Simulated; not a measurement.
Values are calculated unless marked as measured or tabulated.
The rutherfordium ion Rf3+, 101 electrons, occupied as [Rn] 5f14 7s1 (the NIST ground configuration). Level of theory: scalar-relativistic Kohn-Sham, LDA (Slater exchange, Perdew-Zunger correlation), spin-polarised, spherical densities, point nucleus; open shells are filled with parallel spins first (spin-orbit coupling, left out, can overturn this in heavy ions) (a radial shooting solver on a logarithmic mesh with Libxc functionals).

Unscreened Slater integrals over Kohn-Sham orbitals (eV). They are taken over the spin-up orbitals. Empty in this configuration: 6d.

integral,value
"F0(7s,7s)",9.1444
"F0(7s,5f)",11.507
"G3(7s,5f)",0.65887
"F0(7s,6p)",10.937
"G1(7s,6p)",1.3921
"F0(7s,6s)",11.281
"G0(7s,6s)",0.52580
"F0(7s,6d)",10.009
"G2(7s,6d)",3.8838
"F0(5f,5f)",26.446
"F2(5f,5f)",13.188
"F4(5f,5f)",8.6543
"F6(5f,5f)",6.3741
"F0(5f,6p)",19.704
"F2(5f,6p)",8.2696
"G2(5f,6p)",4.8487
"G4(5f,6p)",3.6618
"F0(5f,6s)",23.271
"G3(5f,6s)",6.8407
"F0(5f,6d)",14.347
"F2(5f,6d)",4.3200
"F4(5f,6d)",2.1889
"G1(5f,6d)",1.9733
"G3(5f,6d)",1.5808
"G5(5f,6d)",1.2194
"F0(6p,6p)",17.049
"F2(6p,6p)",9.3394
"F0(6p,6s)",18.798
"G1(6p,6s)",11.235
"F0(6p,6d)",13.392
"F2(6p,6d)",6.4177
"G1(6p,6d)",7.0370
"G3(6p,6d)",4.4166
"F0(6s,6s)",21.547
"F0(6s,6d)",14.042
"G2(6s,6d)",3.1780
"F0(6d,6d)",11.558
"F2(6d,6d)",6.2111
"F4(6d,6d)",4.1524

The run behind this took 0.68 s of wall time on one thread (processor not recorded).
